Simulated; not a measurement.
A structure relaxed at PBE-D4/def2-TZVP, charge 0, singlet:

Cartesian coordinates in Å:
```
B 0.306 0.131 -0.786
O -0.978 0.037 1.297
O 0.284 -0.357 0.552
O -1.031 -0.368 2.455
H 0.624 -0.870 -1.465
H -0.644 0.776 -1.155
H 1.439 0.651 -0.898
```

(1) Give its formula and point group.

(2) Summarise the bond lengths by kind (pairs closer than 1.2 times the sum of covalent radii, bridged metal pairs left out).

Results:

(1) BO3H3. Point group Cs (tolerance 0.1 Å).

(2) 2 × O–O 1.23 to 1.52 Å; 1 × B–O 1.42 Å; 3 × B–H 1.21 to 1.25 Å.

The structure holds 2 bonds between oxygen atoms, so isomers without such links may lie far lower. The restricted singlet is unstable towards broken spin symmetry at other levels; at PBE-D4/def2-TZVP this wasn't settled. Another isomer (singlet) lies 4.25 eV lower at PBE0-D4/def2-TZVP; other spin states weren't run for this one.

The PBE-D4/def2-TZVP relaxation behind this (7 atoms in its input) took 14 s of wall time on 2 threads of Arm Neoverse V2. The command was `dft run in.yaml --threads 2 --pin off --events-out ev --progress --plain --max-ram 4352MiB`. The host was shared, and the program was a development build.
